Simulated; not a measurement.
System: TlI, charge 0, multiplicity 1. SMILES: [I][Tl]
Geometry: optimised at B3LYP-D3(BJ)/def2-TZVP.

Wanted: vertical triplet-singlet gap, E(triplet) - E(singlet), in eV. Terms: open shells spin-unrestricted; spin-orbit terms left out; each state is the SCF solution reached for its charge and spin; LANL2DZ with its own core potentials from Na on; def2 sets with scalar-relativistic core potentials past Kr. Ab initio and DFT rows: single points at B3LYP-D3(BJ) geometries. Levels can end on unlike triplets.

```json
[
 {"species": "charge 0, triplet", "coefficient": "+1", "E at B3LYP/LANL2DZ, Eh": "-62.93769", "E at B3LYP/def2-TZVPD, Eh": "-470.34412"},
 {"species": "charge 0, singlet", "coefficient": "-1", "E at B3LYP/LANL2DZ, Eh": "-63.07439", "E at B3LYP/def2-TZVPD, Eh": "-470.47361"}
]
```

 1 Eh = 27.2114 eV.

Question: Work the quantity out at each level.

Answer: 
- B3LYP/LANL2DZ: the sum of coefficient times E is 0.13670 Eh, or 3.720 eV. Result: 3.72 eV.
- B3LYP/def2-TZVPD: the sum of coefficient times E is 0.12949 Eh, or 3.524 eV. Result: 3.52 eV.
